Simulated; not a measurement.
Values are calculated unless marked as measured or tabulated.
Correlation energies from several functionals, in hartree. Species: Sc3+ [Ar]; Ra+ [Rn] 7s1; Cd2+ [Kr] 4d10; Cm3+ [Rn] 5f7. Code: a radial shooting solver on a logarithmic mesh with Libxc functionals. Model: non-relativistic Kohn-Sham, r2SCAN, spin-polarised, spherical densities, point nucleus; meta-GGA in the generalised Kohn-Sham scheme. Every spin shell is full or empty, so the densities are truly spherical. Functionals are evaluated on that one density, not self-consistently.

\begin{tabular}{lrrrr}
functional & Sc3+ & Ra+ & Cd2+ & Cm3+ \\ \hline
PW92 & -1.5510 & -9.1466 & -4.4738 & -10.022 \\
VWN5 & -1.5583 & -9.1828 & -4.4937 & -10.062 \\
Wigner & -0.95273 & -4.6785 & -2.4783 & -4.9807 \\
Chachiyo & -1.5252 & -9.0502 & -4.4149 & -9.9123 \\
PBEsol & -0.87510 & -6.0450 & -2.8184 & -6.6649 \\
LYP & -0.80217 & -4.7310 & -2.3670 & -5.1383 \\
P86 & -0.86196 & -6.0792 & -2.8181 & -6.6972 \\
TPSS & -0.75943 & -5.4021 & -2.4964 & -5.9743 \\
revTPSS & -0.77462 & -5.4468 & -2.5244 & -6.0172 \\
SCAN & -0.73682 & -5.4345 & -2.4743 & -6.0225 \\
B95 & -0.90652 & -6.7353 & -3.0342 & -7.4820 \\
Tao-Mo & -0.70091 & -5.2878 & -2.4093 & -5.8630 \\
\end{tabular}

Time and hardware: 4 timed runs behind this took 0.08 to 0.21 s of wall time each, on one thread (processor not recorded).
